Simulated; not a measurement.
Program: an electronic-structure code.

Input file:

```yaml
crystal:
  periodic: [false, false, false]
  atoms:
    - { symbol: F, position_ang: [-0.580927, -2.179899, 1.13218] }
    - { symbol: Sb, position_ang: [-1.507509, -0.857401, -0.019022] }
    - { symbol: Si, position_ang: [0.472584, 0.856737, 0.074972] }
    - { symbol: H, position_ang: [-0.83947, -1.48948, -1.50159] }
    - { symbol: H, position_ang: [1.784468, 0.172988, -0.143851] }
    - { symbol: H, position_ang: [0.475252, 1.541784, 1.405791] }
    - { symbol: H, position_ang: [0.256902, 1.88747, -0.99418] }
basis:
  gaussian: { orbitals: def2-mTZVP }
hamiltonian:
  xc: pbe
  dispersion: d4
neb:
  order_check: false
  images: 7
  f_tol: 0.05
  max_iterations: 8
  initial_path: linear
  final_atoms:
    - { symbol: F, position_ang: [-1.54725826, -1.50291714, 1.27899048] }
    - { symbol: Sb, position_ang: [-0.23805687, -1.7196131, -0.19288487] }
    - { symbol: Si, position_ang: [0.65930542, 0.74562729, 0.02080981] }
    - { symbol: H, position_ang: [-1.36398486, -1.21801596, -1.4265738] }
    - { symbol: H, position_ang: [2.12788772, 0.75975813, -0.28324876] }
    - { symbol: H, position_ang: [0.45220781, 1.15287382, 1.44583488] }
    - { symbol: H, position_ang: [-0.02880097, 1.71448596, -0.88862774] }
  optimiser: quickmin
```

Command:

```bash
$ dft run input.yaml --threads 1 --pin off --max-ram 2048MiB --backend cpu --events-out ev --progress --plain --runs-dir out
```

What happens when this is run?

The input was rejected before any iteration.

```
Error: YAML parse error: error: line 30 column 14: unknown variant `quickmin`, expected one of quadratic_models, fire, lbfgs
  --> <input>:30:14
   |
28 |     - { symbol: H, position_ang: [0.45220781, 1.15287382, 1.44583488] }
29 |     - { symbol: H, position_ang: [-0.02880097, 1.71448596, -0.88862774] }
30 |   optimiser: quickmin
   |              ^ unknown variant `quickmin`, expected one of quadratic_models, fire, lbfgs
```

Run time: the PBE-D4/def2-mTZVP path search behind this (7 atoms in its input) lasted 0.02 s of wall time on one thread of Arm Neoverse V2. The host was shared, and the program was a development build.
